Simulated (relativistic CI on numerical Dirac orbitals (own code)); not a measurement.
## Forbidden transitions in Hs XII

Calculated at this level of theory: Dirac-Coulomb-Breit CI, orbitals from a KLI potential per configuration, model QED, unscaled Slater integrals (own radial code, finite nucleus).

Configuration list (outside the closed core [Xe] 4f14): 5d10 5f11 6s2 6p6, 5d10 5f13 6s2 6p4, 5d10 5f12 6s2 6p5, 5d10 5f13 6s 6p5, 5d10 5f13 6p6, 5d10 5f12 6s 6p6, 5d10 5f12 6s2 6p4 7s, 5d10 5f10 6s2 6p6 6d, 5d10 5f11 6s 6p6 6d, 5d10 5f12 6s 6p5 7s, 5d9 5f12 6s2 6p6, 5d10 5f9 6s2 6p6 7s2, 5d10 5f12 6p6 7s, 5d8 5f13 6s2 6p6, 5d9 5f13 6s 6p6. Levels of other configurations are missing.

```
λ vac (Å)                           Lower                            Upper  Type   A (s⁻¹)  E lower (cm⁻¹)  E upper (cm⁻¹)
   738.67   5d10 5f13 6s2 6p4 2G°_9/2 [1]   5d10 5f12 6s2 6p5 2G°_9/2 [21]    M1  1.80e+02             0.0        135379.3
   782.36   5d10 5f13 6s2 6p4 2D°_3/2 [3]   5d10 5f12 6s2 6p5 2P°_1/2 [20]    E2  8.67e+02          5749.6        133568.3
   793.15   5d10 5f13 6s2 6p4 2G°_9/2 [1]   5d10 5f12 6s2 6p5 2F°_7/2 [19]    M1  2.48e+02             0.0        126078.8
   834.21   5d10 5f13 6s2 6p4 2F°_7/2 [4]   5d10 5f12 6s2 6p5 2F°_7/2 [19]    E2  4.12e+02          6204.3        126078.8
   837.14   5d10 5f13 6s2 6p4 2G°_9/2 [1]  5d10 5f12 6s2 6p5 4G°_11/2 [17]    E2  9.06e+01             0.0        119454.2
   842.54  5d10 5f13 6s2 6p4 4G°_11/2 [2]  5d10 5f12 6s2 6p5 4G°_11/2 [17]    E2  1.27e+02           765.5        119454.2
   861.26   5d10 5f13 6s2 6p4 2D°_3/2 [3]   5d10 5f12 6s2 6p5 2D°_5/2 [18]    E2  4.55e+02          5749.6        121859.0
   863.41   5d10 5f13 6s2 6p4 2G°_9/2 [1]   5d10 5f12 6s2 6p5 2G°_9/2 [16]    E2  2.79e+02             0.0        115819.9
   876.19   5d10 5f13 6s2 6p4 2G°_9/2 [1]  5d10 5f12 6s2 6p5 4G°_11/2 [15]    E2  1.59e+02             0.0        114130.7
   876.83   5d10 5f13 6s2 6p4 2D°_5/2 [5]   5d10 5f12 6s2 6p5 2F°_7/2 [19]    E2  2.86e+02         12031.4        126078.8
   884.83  5d10 5f13 6s2 6p4 4G°_11/2 [2]  5d10 5f12 6s2 6p5 4I°_15/2 [14]    E2  8.07e+01           765.5        113781.7
   893.74   5d10 5f13 6s2 6p4 2G°_9/2 [1]  5d10 5f12 6s2 6p5 4H°_13/2 [13]    E2  7.89e+01             0.0        111889.2
   899.90  5d10 5f13 6s2 6p4 4G°_11/2 [2]  5d10 5f12 6s2 6p5 4H°_13/2 [13]    E2  3.80e+02           765.5        111889.2
   926.56   5d10 5f13 6s2 6p4 2F°_7/2 [4]  5d10 5f12 6s2 6p5 4G°_11/2 [15]    E2  3.31e+02          6204.3        114130.7
   992.12   5d10 5f13 6s2 6p4 2F°_7/2 [6]   5d10 5f12 6s2 6p5 2G°_9/2 [21]    E2  2.09e+02         34585.3        135379.3
   2103.1   5d10 5f13 6s2 6p4 2G°_9/2 [1]   5d10 5f13 6s2 6p4 2G°_7/2 [11]    M1  1.22e+03             0.0         47548.7
   2256.2   5d10 5f13 6s2 6p4 2G°_9/2 [1]   5d10 5f13 6s2 6p4 2G°_9/2 [10]    M1  1.05e+02             0.0         44322.8
   2295.8  5d10 5f13 6s2 6p4 4G°_11/2 [2]   5d10 5f13 6s2 6p4 2G°_9/2 [10]    M1  1.18e+03           765.5         44322.8
   2475.8   5d10 5f13 6s2 6p4 2F°_7/2 [6]   5d10 5f13 6s2 6p4 2F°_5/2 [12]    M1  7.50e+02         34585.3         74975.7
   3296.2   5d10 5f13 6s2 6p4 2F°_7/2 [4]    5d10 5f13 6s2 6p4 2F°_5/2 [7]    M1  4.99e+02          6204.3         36542.4
```

Terms are leading LS components. Brackets give the number of a level in order of energy, since labels repeat. The list gives strong lines, with weight on those to low levels, among the lowest 200 of 2975 levels, so that lines to higher ones, which can be the strongest, are missing. Levels whose partners in the same complex of configurations lie outside the list can be far off, and so can their lines. Rates are taken at the computed energies, electric ones in the length gauge.

At this charge transitions that keep the count of f electrons are usually good to a few per cent. Levels and lines within the n = 5 or 6 shells can be off by up to 10 % or somewhat more, and those that change n by about 2 %, since core polarisation is missing. Levels that differ in their count of f electrons can be misplaced by several ten thousand cm⁻¹, since the correlation energy of f electrons is missing or only estimated; rates across such gaps can be off by orders of magnitude. The computed lowest level isn't the tabulated ground level, which NIST ASD gives as 5f11 4I°15/2; for such ions that label comes from theory and may be the wrong one.

LS names give the leading component of a level, which can be under half, so a name can repeat, a term be missing and a line seem to break the LS rules.

Time and hardware: the run behind this took 2.1 s of wall time on one thread (processor not recorded).
